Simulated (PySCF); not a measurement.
Ga(Cl)3(OH2) (Cl₃GaH₂O), SMILES O.[Cl][Ga]([Cl])[Cl] (of its parts, which are bonded in the computed structure), neutral, multiplicity 1.

Coordinates come from a B3LYP-D3(BJ)/def2-SVP optimisation. The structure was generated by enumeration; whether it is a known compound was not checked.

The numbers are results of ωB97X/def2-TZVP run with PySCF, not measurements.

Gas-phase values at a fixed geometry.

```
Item                                                                                                             Value
---------------------------------------------------------------------------------------------  -----------------------
total energy                                                                                       -3382.17924 hartree
point group                                                                                                         Cs
highest occupied level                                                                                       -11.36 eV
lowest empty level                                                                                             0.87 eV
orbital gap                                                                                                   12.23 eV
dipole moment                                                                                                   4.50 D
quadrupole, principal values (traceless, Buckingham form, about the centre of nuclear charge)  -9.70, -6.62, 16.32 D·Å
mean static polarisability                                                                        66.2 bohr³ (9.81 Å³)
polarisability, principal values                                                                54.8, 71.8, 72.0 bohr³
```
